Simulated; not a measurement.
Valence configurations of U II (all share [Rn]). Calculated with a radial shooting solver on a logarithmic mesh with Libxc functionals: scalar-relativistic Kohn-Sham, PBE, spin-unpolarised, spherical densities, finite nucleus; Fermi nuclear charge, rms radius 5.8571 fm. Energies are relative to 5f3 7s2; eigenvalues in eV.

valence          E (eV)    e(5f)   e(6d)   e(7p)    e(7s)
5f3 7s2           0.000  -10.687       -       -   -9.907
5f4 7s1           0.678   -6.605       -       -   -8.691
5f2.5 6d0.5 7s2   1.275  -12.310  -9.265       -  -10.202
5f2.5 7s2 7p0.5   3.069  -13.697       -  -6.430  -10.920
5f2 6d1 7s2       3.108  -14.000  -9.808       -  -10.479
5f5               3.768   -3.788       -       -        -
5f3 7s1 7p1       4.209  -12.008       -  -6.421  -10.680
5f4 7p1           4.367   -7.887       -  -5.776        -
5f2 7s2 7p1       7.350  -16.834       -  -7.065  -11.894
5f1 7s2 7p2      19.842  -23.395       -  -8.228  -13.748

NIST lists [Rn] 5f3 7s2 as the ground configuration; this level of theory agrees among the configurations tried. The energies are those of spherical spin-averaged densities, not of single terms.

Cost: 10 timed runs behind this took 0.22 to 0.27 s of wall time each (median 0.24 s), on one thread (processor not recorded).
